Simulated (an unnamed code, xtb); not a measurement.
# H3InPSi: which of two structures lies lower

Structure X: a doublet given by its coordinates. Structure Y: `[SiH3][P][In]`, a doublet. Both are isolated molecules in the gas phase, relaxed with BLYP-D3(BJ)/def2-SVP.

X (Å):

```yaml
atoms:
  - { symbol: In, position_ang: [-0.7675, 2.2674, -1.2638] }
  - { symbol: P, position_ang: [0.6095, 0.7445, 0.8355] }
  - { symbol: Si, position_ang: [-1.4424, -0.0793, 0.7424] }
  - { symbol: H, position_ang: [-2.3786, 0.0495, 1.9134] }
  - { symbol: H, position_ang: [-1.5398, -1.4416, 0.1147] }
  - { symbol: H, position_ang: [0.1944, 1.8000, 1.7352] }
```

Close contacts (Å): In1–P2 2.94, In1–Si3 3.16, P2–Si3 2.21, P2–H6 1.45, Si3–H4 1.50, Si3–H5 1.50.

Y (Å):

```
atom    x (Å)    y (Å)    z (Å)
  In   0.1903  -1.5685   0.3810
   P  -0.9718   0.6083   1.5786
  Si  -2.7578   0.1217   0.2840
   H  -3.0853   1.2586  -0.6461
   H  -2.5681  -1.0967  -0.6162
   H  -3.9718  -0.1838   1.1192
```

Task: Which of the two would you expect CCSD(T)/def2-SVP electronic energies to favour?

Result: Structure Y; the calculation gives E(Y) − E(X) = −17.2 kJ/mol.

How the difference moves with the method:

| level | geometry | E(Y) − E(X) (kJ/mol) | departure from the last row (kJ/mol) | job, with rough time for the two |
| --- | --- | --- | --- | --- |
| GFN2-xTB | GFN2-xTB | −12.1 | +5.0 | optimisation |
| HF/STO-3G | GFN2-xTB | −77.6 | −60.5 | single point, 12 s |
| r2SCAN-D4/def2-SVP | GFN2-xTB | −8.7 | +8.5 | single point, 12 s |
| BLYP-D3(BJ)/def2-SVP | BLYP-D3(BJ)/def2-SVP | −1.3 | +15.9 | optimisation, 2.3 min |
| HF/def2-SVP | BLYP-D3(BJ)/def2-SVP | −51.5 | −34.3 | part of the CCSD(T) run |
| MP2/def2-SVP | BLYP-D3(BJ)/def2-SVP | −16.5 | +0.7 | part of the CCSD(T) run |
| CCSD(T)/def2-SVP | BLYP-D3(BJ)/def2-SVP | −17.2 |  | single point, 34 s |

BLYP-D3(BJ)/def2-SVP finds them nearly level. The largest departure from CCSD(T)/def2-SVP is that of HF/STO-3G, 60.5 kJ/mol. MP2 in a larger basis moves the difference by +3.2 kJ/mol, a step that isn't added because spin contamination makes open-shell MP2 unreliable in this search.

With harmonic frequencies from BLYP-D3(BJ)/def2-SVP (ideal gas, rigid rotor, one conformer each, 298.15 K, 1 atm): the zero-point term adds +2.4 kJ/mol; ΔH is −15.2 and ΔG −15.9 kJ/mol.

Open shells are spin-unrestricted, with notable spin contamination under HF/STO-3G. The correlated steps freeze 14 core orbitals; the filled d shell of In is correlated, in a basis made for valence electrons. Atoms past krypton carry core potentials in the def2 sets, other sets are all-electron and non-relativistic, and no spin–orbit term is included. Mirror images aren't counted in ΔG. Codes used: unnamed code, xtb 6.7.1; the last row on 1 thread of Arm Neoverse V1 on a shared host.

Wall times with 6 atoms in the input: unnamed code (11 runs), 5.4 to 95 s each. They ran on one thread of Arm Neoverse V1. Each time covers all that its run computed. The machines were shared, and the unnamed code was a development build.
